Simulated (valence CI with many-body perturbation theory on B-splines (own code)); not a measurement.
Db⁹¹⁺: calculated level list

Level of theory: relativistic CI+MBPT: four valence electrons over a frozen Dirac-Fock core [Ne], a basis of 11 s, 11 p, 9 d, 7 f, 5 g, 2 h, 1 i functions for each j, with the one-electron correlation potential Σ1 (screened to all orders), the two-electron term Σ2, the three-electron term Σ3, Breit, model QED; selected single and double excitations, second order for the rest (own B-spline code, finite nucleus).

The last digits are not significant, and no measured levels were compared; by estimate large intervals hold to a few tenths of a per cent, small ones and those within an open d or f shell to about a per cent.

Levels 46 to 77 of 77, with energies above the lowest level, (3s^2 3p1/2^2) J=0. "Leading %" is the weight of the configuration and term that name the level; weights of strongly mixed levels are sums over their largest components and can fall short. In the jj column 3d3/2^4 stands for four electrons in 3d with j = 3/2.

```csv
No.,Configuration,Term,J,E (eV),Leading %,Second component,g,Leading jj
46,3s2.3p.3d,1P°,1,4982.8,61,28 % 3s2.3p.3d 3P°,1.064,3s^2 3p3/2 3d5/2 (99 %)
47,3s2.3d2,3P,0,4995.1,34,32 % 3s.3p2.3d 3P,,3s^2 3d3/2^2 (54 %)
48,3s.3p.3d2,5G°,2,5114.5,33,24 % 3s.3p.3d2 3F°,0.699,3s 3p1/2 3d3/2^2 (74 %)
49,3p3.3d,3P°,0,5148.1,43,15 % 3p3.3d 5D°,,3p1/2^2 3p3/2 3d3/2 (65 %)
50,3s.3p.3d2,5G°,3,5150.7,14,14 % 3s.3p.3d2 3G°,0.972,3s 3p1/2 3d3/2^2 (72 %)
51,3s.3p.3d2,5G°,2,5153.7,19,14 % 3p3.3d 3D°,0.847,3p1/2^2 3p3/2 3d3/2 (55 %)
52,3p3.3d,3D°,1,5161.7,28,22 % 3p3.3d 3P°,1.001,3p1/2^2 3p3/2 3d3/2 (80 %)
53,3s.3p2.3d,5D,4,5172.0,45,35 % 3s.3p2.3d 5F,1.359,3s 3p1/2 3p3/2 3d5/2 (99 %)
54,3p3.3d,3F°,3,5180.2,19,16 % 3p3.3d 3G°,1.023,3p1/2^2 3p3/2 3d3/2 (71 %)
55,3s.3p2.3d,3P,2,5204.7,34,17 % 3s.3p2.3d 5P,1.338,3s 3p1/2 3p3/2 3d5/2 (96 %)
56,3s.3p2.3d,3G,5,5207.0,65,35 % 3s.3p2.3d 5F,1.239,3s 3p1/2 3p3/2 3d5/2 (100 %)
57,3s.3p2.3d,3F,3,5218.8,37,35 % 3s.3p2.3d 5P,1.309,3s 3p1/2 3p3/2 3d5/2 (99 %)
58,3s.3p.3d2,3D°,1,5220.3,33,21 % 3s.3p.3d2 5F°,0.788,3s 3p1/2 3d3/2^2 (98 %)
59,3s.3p.3d2,3P°,0,5223.8,34,29 % 3s.3p.3d2 5D°,,3s 3p1/2 3d3/2^2 (65 %)
60,3s.3p.3d2,3P°,1,5233.8,14,10 % 3s.3p.3d2 5D°,1.071,3s 3p1/2 3d3/2^2 (83 %)
61,3s.3p2.3d,3D,3,5234.9,58,15 % 3s.3p2.3d 3F,1.249,3s 3p1/2 3p3/2 3d5/2 (95 %)
62,3s.3p.3d2,3D°,2,5239.7,15,13 % 3s.3p.3d2 5F°,1.099,3s 3p1/2 3d3/2^2 (81 %)
63,3s.3p2.3d,3P,1,5240.3,32,28 % 3s.3p2.3d 3D,1.159,3s 3p1/2 3p3/2 3d5/2 (99 %)
64,3s.3p2.3d,3F,4,5242.4,41,31 % 3s.3p2.3d 1G,1.153,3s 3p1/2 3p3/2 3d5/2 (95 %)
65,3s.3p2.3d,1D,2,5248.5,34,16 % 3s.3p2.3d 3P,1.091,3s 3p1/2 3p3/2 3d5/2 (97 %)
66,3s.3p2.3d,3D,3,5256.0,30,18 % 3s2.3d2 3F,1.153,3s 3p1/2 3p3/2 3d5/2 (81 %)
67,3s.3p2.3d,3F,4,5259.1,48,20 % 3s.3p2.3d 3G,1.143,3s 3p1/2 3p3/2 3d5/2 (83 %)
68,3s.3p2.3d,3P,1,5263.5,20,18 % 3s2.3d2 3P,1.089,3s 3p1/2 3p3/2 3d5/2 (82 %)
69,3s2.3d2,3P,2,5281.4,15,13 % 3s.3p2.3d 1D,1.163,3s 3p1/2 3p3/2 3d5/2 (69 %)
70,3s.3p2.3d,3F,3,5284.1,21,20 % 3s.3p2.3d 1F,1.120,3s 3p1/2 3p3/2 3d5/2 (81 %)
71,3s.3p2.3d,3D,1,5284.9,29,22 % 3s.3p2.3d 3S,1.149,3s 3p1/2 3p3/2 3d5/2 (91 %)
72,3s.3p2.3d,3P,0,5288.6,54,41 % 3s.3p2.3d 1S,,3s 3p1/2 3p3/2 3d5/2 (97 %)
73,3s.3p2.3d,3D,2,5302.4,33,27 % 3s.3p2.3d 3P,1.153,3s 3p1/2 3p3/2 3d5/2 (99 %)
74,3s2.3d2,3F,3,5337.4,57,13 % 3s.3p2.3d 3F,1.056,3s^2 3d3/2 3d5/2 (57 %)
75,3s2.3d2,1G,4,5347.1,60,18 % 3s2.3d2 3F,1.043,3s^2 3d3/2 3d5/2 (78 %)
76,3s2.3d2,3P,2,5350.5,33,16 % 3s2.3d2 1D,1.146,3s^2 3d3/2 3d5/2 (65 %)
77,3s2.3d2,3P,1,5357.2,73,10 % 3s.3p2.3d 3P,1.452,3s^2 3d3/2 3d5/2 (73 %)
```

The calculation behind this took 3.6 min of wall time on one thread of Arm Neoverse V1. The host was shared, so the time is rough.
